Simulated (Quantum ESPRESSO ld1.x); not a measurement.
Input (ld1.x (Quantum ESPRESSO 7.5)):

```
 &input
    atom='Am',
    iswitch=1,
    rel=1,
    lsd=1,
    dft='SLA-VWN',
    config='[Ar] 3d10 4s2 4p5',
    verbosity='high',
    prefix='ld1',
    max_out_wfc=37,
    file_charge='ld1.rho',
 /
```

Command: `OMP_NUM_THREADS=1 ld1.x < ld1.in > ld1.out`

It prints:

```
     Program LD1 v.7.5 starts

     --------------------------- All-electron run ----------------------------

     scalar relativistic calculation

     atomic number is 95.00
     dft =SLA-VWN   lsd =1 sic =0 latt =0  beta=0.20 tr2=1.0E-14
     Exchange-correlation= SLA-VWN
                           (   1   2   0   0   0   0   0)
     mesh =2145 r(mesh) =  99.29777 a.u. xmin = -8.00 dx = 0.00800
     1 Ry =  13.60569312 eV, c = 137.03599908

     n l     nl                  e(Ry)          e(Ha)          e(eV)
     1 0     1S 1( 1.00)   -9490.860645096   -4745.430322548-129129.7374103
     2 0     2S 1( 1.00)   -2007.049715535   -1003.524857768 -27307.3025122
     2 1     2P 1( 3.00)   -1693.700691993    -846.850345997 -23043.9718575
     3 0     3S 1( 1.00)    -694.355873826    -347.177936913  -9447.1929374
     3 1     3P 1( 3.00)    -607.182631461    -303.591315730  -8261.1405533
     3 2     3D 1( 5.00)    -538.513489198    -269.256744599  -7326.8492766
     4 0     4S 1( 1.00)    -333.925897504    -166.962948752  -4543.2932873
     4 1     4P 1( 3.00)    -301.520638787    -150.760319393  -4102.3972816
     1 0     1S 2( 1.00)   -9490.738557168   -4745.369278584-129128.0763194
     2 0     2S 2( 1.00)   -2006.974019755   -1003.487009878 -27306.2726186
     2 1     2P 2( 3.00)   -1693.601128150    -846.800564075 -23042.6172224
     3 0     3S 2( 1.00)    -694.251152283    -347.125576142  -9445.7681282
     3 1     3P 2( 3.00)    -607.066620364    -303.533310182  -8259.5621419
     3 2     3D 2( 5.00)    -538.407539968    -269.203769984  -7325.4077639
     4 0     4S 2( 1.00)    -333.557194091    -166.778597046  -4538.2768218
     4 1     4P 2( 2.00)    -301.150742716    -150.575371358  -4097.3645892

     final scf error:  4.3E-15 reached in  20 iterations

     Etot =  -54823.972225 Ry,  -27411.986112 Ha, -745918.141876 eV
     Total magnetization:    1.00 Bohr mag.

     Ekin =   66596.614672 Ry,   33298.307336 Ha,  906093.102252 eV
     Encl = -130039.253761 Ry,  -65019.626881 Ha,-1769274.180620 eV
     Eh   =    9301.220220 Ry,    4650.610110 Ha,  126549.547978 eV
     Exc  =    -682.553355 Ry,    -341.276677 Ha,   -9286.611487 eV

     normalization and overlap integrals

     s(1S/1S) =  1.000000  <r> =   0.0130  <r2> =    0.0002  r(max) =   0.0076
     s(1S/2S) = -0.058864
     s(1S/3S) = -0.026015
     s(1S/4S) = -0.014712
     s(2S/2S) =  1.000000  <r> =   0.0545  <r2> =    0.0035  r(max) =   0.0459
     s(2S/3S) = -0.017263
     s(2S/4S) = -0.009235
     s(2P/2P) =  1.000000  <r> =   0.0512  <r2> =    0.0032  r(max) =   0.0397
     s(2P/3P) = -0.012907
     s(2P/4P) = -0.006760
     s(3S/3S) =  1.000000  <r> =   0.1389  <r2> =    0.0221  r(max) =   0.1298
     s(3S/4S) = -0.006974
     s(3P/3P) =  1.000000  <r> =   0.1431  <r2> =    0.0237  r(max) =   0.1329
     s(3P/4P) = -0.005870
     s(3D/3D) =  1.000000  <r> =   0.1297  <r2> =    0.0195  r(max) =   0.1080
     s(4S/4S) =  1.000000  <r> =   0.2763  <r2> =    0.0859  r(max) =   0.2731
     s(4P/4P) =  1.000000  <r> =   0.2899  <r2> =    0.0952  r(max) =   0.2888
     s(1S/1S) =  1.000000  <r> =   0.0130  <r2> =    0.0002  r(max) =   0.0076
     s(1S/2S) = -0.058863
     s(1S/3S) = -0.026015
     s(1S/4S) = -0.014715
     s(2S/2S) =  1.000000  <r> =   0.0545  <r2> =    0.0035  r(max) =   0.0459
     s(2S/3S) = -0.017263
     s(2S/4S) = -0.009236
     s(2P/2P) =  1.000000  <r> =   0.0512  <r2> =    0.0032  r(max) =   0.0397
     s(2P/3P) = -0.012908
     s(2P/4P) = -0.006759
     s(3S/3S) =  1.000000  <r> =   0.1389  <r2> =    0.0221  r(max) =   0.1298
     s(3S/4S) = -0.006976
     s(3P/3P) =  1.000000  <r> =   0.1431  <r2> =    0.0237  r(max) =   0.1329
     s(3P/4P) = -0.005870
     s(3D/3D) =  1.000000  <r> =   0.1296  <r2> =    0.0195  r(max) =   0.1080
     s(4S/4S) =  1.000000  <r> =   0.2763  <r2> =    0.0859  r(max) =   0.2731
     s(4P/4P) =  1.000000  <r> =   0.2899  <r2> =    0.0952  r(max) =   0.2888

     ------------------------ End of All-electron run ------------------------
```

Run on one thread of a shared host, so times are rough (Intel(R) Xeon(R) Processor @ 2.60GHz): 0.72 s of CPU time, 0.75 s wall, 20 iterations on 2145 mesh points.
